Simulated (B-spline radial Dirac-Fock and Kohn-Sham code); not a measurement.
## Photoelectron lines of At³⁺ at 12000 eV

System: astatine as At³⁺, [Xe] 4f14 5d10 6s2 6p2.

The run's input, task.json:

```json
{"items": [{
  "Z": 85,
  "q": 3,
  "cfg": [[1, 0, 2], [2, 0, 2], [2, 1, 6], [3, 0, 2], [3, 1, 6], [3, 2, 10], [4, 0, 2], [4, 1, 6], [4, 2, 10], [4, 3, 14], [5, 0, 2], [5, 1, 6], [5, 2, 10], [6, 0, 2], [6, 1, 2]],
  "A": 210,
  "rrms": 5.5391,
  "do": ["binding", "quiet", "photo", "scan"],
  "hv": [40.81, 64.9, 200, 894.0, 1000, 1486.9, 2230.0, 5414.7, 12000, 12300.0, 14700.0, 17479.3, 19300.0, 25800.0, 30000, 49200.0]
}]}
```

Launch: `python xray_run.py task.json out`

Level of theory: the independent-particle Dirac-Slater model, thresholds from Dirac-Fock; a radial atomic solver. The asymmetry parameter β is from the dipole term alone. Kinetic energies are from the vacuum level. Open shells are spread statistically over j, without multiplet splitting.

```
  subshell  electrons  binding (eV)  kinetic (eV)  σ (kb)     β
   M1 (3s)          2        4359.7        7640.3    3.44  1.90
M2 (3p1/2)          2        4041.1        7958.9    4.49  1.58
M3 (3p3/2)          4        3456.0        8544.0    7.52  1.71
M4 (3d3/2)          4        2943.3        9056.7    3.89  1.27
M5 (3d5/2)          6        2822.2        9177.8    4.94  1.12
   N1 (4s)          2        1085.5       10914.5   0.972  1.91
N2 (4p1/2)          2         945.3       11054.7    1.12  1.60
N3 (4p3/2)          4         798.1       11201.9    1.81  1.74
N4 (4d3/2)          4         571.1       11428.9   0.855  1.26
N5 (4d5/2)          6         543.7       11456.3    1.08  1.09
N6 (4f5/2)          6         245.6       11754.4  0.0907  0.71
N7 (4f7/2)          8         239.3       11760.7   0.109  0.68
   O1 (5s)          2         238.4       11761.6   0.227  1.91
O2 (5p1/2)          2         186.4       11813.6   0.235  1.60
O3 (5p3/2)          4         156.7       11843.3   0.369  1.74
O4 (5d3/2)          4         79.76       11920.2   0.130  1.26
O5 (5d5/2)          6         75.82       11924.2   0.162  1.08
   P1 (6s)          2         51.31       11948.7  0.0412  1.91
P2 (6p1/2)       0.67         39.49       11960.5  0.0122  1.60
P3 (6p3/2)       1.33         35.26       11964.7  0.0190  1.74
```

Branching ratios of the spin-orbit partners (statistical value in brackets): 3p 1.67 (2.00), 3d 1.27 (1.50), 4p 1.62 (2.00), 4d 1.26 (1.50), 4f 1.20 (1.33), 5p 1.57 (2.00), 5d 1.24 (1.50), 6p 1.56 (2.00).

Values without a named source are computed, but for edge energies of neutral atoms, which are taken from tables.
